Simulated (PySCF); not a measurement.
Structure problem from calculated spectra and properties.

Elements present: B, C, Cl, H and N. Monoisotopic mass: 174.9894 u.

| Item | Value |
| --- | --- |
| Rotational structure | rotational constants A, B, C: 1.189, 1.054, 1.053 GHz [PBE0-D3(BJ)/def2-SVP] |
| 13C NMR | chemical shifts (computed TMS as zero) by class: 48.5 (3 C) ppm [GIAO PBE0/pcSseg-1] |
| XPS | B1s 198.4, Cl2p3/2 205.3 (×3), C1s 292.5 (×3), N1s 407.8, Cl1s 2827.9 (×3) eV [ΔSCF SCAN, pcX-2 on the ionised atom, pcseg-1 elsewhere, spin-free X2C, 2p3/2 from a spin–orbit splitting computed afterwards within the 2p shell] |
| NMR, other nuclei | isotropic shieldings of nuclei other than C and H, by class: 90 (1 B), 193 (1 N), 842 (3 Cl) ppm [GIAO PBE0/pcSseg-1] |
| Polarisability | 97.8 au [wB97X-D/def2-SVPD] |
| Dipole | 6.69 D [wB97X-D/def2-SVPD] |
| UV, first state | lowest singlet excitation: 7.89 eV (157 nm, f = 0.000) [TDDFT wB97X-D/def2-SVPD] |

Gas-phase values; electronic properties from PySCF, density fitting. Levels stand in brackets. Isolated species at its PBE0-D3(BJ)/def2-SVP geometry, gas phase. NMR values are class means; diastereotopic atoms form classes of their own.

Question: Which formula fits the mass and the elements?

Answer: C3H9BCl3N (calculated 174.9894). No other formula that holds each of these elements comes within 0.0003 u with a fitting electron parity and a possible valence count.

Question: What is the compound? Reason from the data.

Answer: 3 carbons fall into 1 class: carbon bonded to N and 3 H (48.5 ppm, 3 C). The other shieldings belong to: 90 ppm, boron bonded to 3 Cl and N; 193 ppm, nitrogen bonded to B and 3 C; 842 ppm, chlorine bonded to B. The core levels belong to: B1s 198.4 eV, boron bonded to 3 Cl and N; Cl2p3/2 205.3 eV, chlorine bonded to B; C1s 292.5 eV, carbon bonded to N and 3 H; N1s 407.8 eV, nitrogen bonded to B and 3 C; Cl1s 2827.9 eV, chlorine bonded to B. The optimised geometry has point group C3v and is a prolate symmetric top (the spread among constants that symmetry makes equal is optimisation noise). Structure: `CN(C)(C)->B(Cl)(Cl)Cl` (B(NMe3)Cl3). The assignments are read from this structure; whether some other isomer fits the data as well wasn't checked.

Time and hardware: 4 timed runs behind this (inputs of 17 atoms) took 47 s to 2.1 min of wall time each, on one thread of Arm Neoverse V1. Of these: PBE0/pcSseg-1 NMR shielding, 47 s; TDDFT wB97X-D/def2-SVPD, 1.9 min; PBE0-D3(BJ)/def2-SVP geometry optimisation, 2.1 min. Each time covers all that its run computed. The hosts were shared with other jobs.
